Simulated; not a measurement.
Reactions of FGeH5OSi (`[OH][GeH]([F])[SiH3]`).

Isolated molecules relaxed with PBE0-D4/def2-TZVP; ΔE leaves out vibrations. CCSD(T)/CBS adds triple-zeta CCSD(T) − MP2 to the extrapolated MP2 energy (def2 sets, frozen cores). This one scheme is used for every species. DFT in def2-TZVPP. For Ge, Se outer-core shells are correlated without core-valence functions, which leaves a few kJ/mol of doubt a bond. Scalar relativity is left out up to krypton. One conformer a species, not always the lowest.

```csv
reaction,PBE-D4 (eV),MP2/CBS(def2) (eV),CCSD(T)/CBS(def2) (eV)
`[OH][GeH]([F])[SiH3]` + `BC[SiH2]S` → `BC[SiH2]S[SiH3]` + `[OH][GeH2][F]`,-0.44,-0.63,-0.51
`[OH][GeH]([F])[SiH3]` + `BN` → `[OH][GeH2][SiH3]` + `NBF`,-0.59,-0.56,-0.58
`[OH][GeH]([F])[SiH3]` + `O[Si]F` → `F[Si]O[SiH3]` + `[OH][GeH2][F]`,-0.63,-0.92,-0.86
`[OH][GeH]([F])[SiH3]` + `N[SiH2][SiH2]Cl` → `[SiH3]N[SiH2][SiH2]Cl` + `[OH][GeH2][F]`,-0.24,-0.48,-0.41
`[OH][GeH]([F])[SiH3]` + `CN[SiH2]O` → `CN([SiH3])[SiH2]O` + `[OH][GeH2][F]`,-0.22,-0.48,-0.40
`[OH][GeH]([F])[SiH3]` + `CC1C[SiH2]1` → `CC1([SiH3])C[SiH2]1` + `[OH][GeH2][F]`,0.15,-0.06,0.03
`[OH][GeH]([F])[SiH3]` + H₂O → `[OH][GeH]([OH])[SiH3]` + H–F,0.40,0.37,0.39
`[OH][GeH]([F])[SiH3]` + `[AlH2][SeH]` → `[AlH2][Se][SiH3]` + `[OH][GeH2][F]`,-0.42,-0.64,-0.54
```

Largest T1 diagnostic: 0.015, for `O[Si]F`.

Wall-clock times of runs on species here (2 to 15 atoms): PBE-D4/def2-TZVPP single point (20 runs), 0.2 to 7 s each on 2 to 4 threads, plus one NVIDIA H100 GPU for one of the runs; PBE0-D4/def2-TZVP vibrational analysis (17 runs), 0.8 s to 4 min each on 2 to 4 threads. They ran on various AMD EPYC, Arm Neoverse and Intel Xeon processors (where recorded). Some hosts and some GPUs were shared with other jobs. The program was a development build.
